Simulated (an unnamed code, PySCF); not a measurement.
CLi6. Atoms are numbered in the order given.

```xyz
7

C      0.0000     0.0000     0.0000
Li     0.0000     1.9838     0.0000
Li     0.0000    -1.9838     0.0000
Li    -1.9838     0.0000     0.0000
Li     1.9838     0.0000     0.0000
Li     0.0000     0.0000     1.9838
Li     0.0000     0.0000    -1.9838
```
Charge 0, spin multiplicity 1.

The structure is a stationary point at B3LYP-D3(BJ)/def2-TZVP.

Vertical ionisation energy (IE) and electron affinity (EA) in eV. Rows of orbital energies are one-electron estimates. Where ΔSCF, EOM or ADC give a negative EA the extra electron is unbound and the value depends on the basis.

| level | IE | EA |
|---|---|---|
| −ε(HOMO), −ε(LUMO), ωB97X/def2-TZVPD (PySCF) | 4.03 | 0.14 |
| −ε(HOMO), −ε(LUMO), PBE/def2-TZVPD (PySCF) | 2.82 | 1.69 |
| ΔSCF, PBE0/def2-TZVPD (unnamed code), final states of multiplicity 2 and 2 | 4.22 | 0.44 |
| ΔSCF, PBE/def2-TZVPD (unnamed code), final states of multiplicity 2 and 2 | 4.33 | 0.45 |

What vertical singlet–triplet gap does ΔSCF give with PBE0/def2-TZVPD (unnamed code) and with PBE/def2-TZVPD (unnamed code)? (The exact figures need the calculation; the answer reports its results.)

0.75 and 0.80 eV (triplet above singlet where positive).
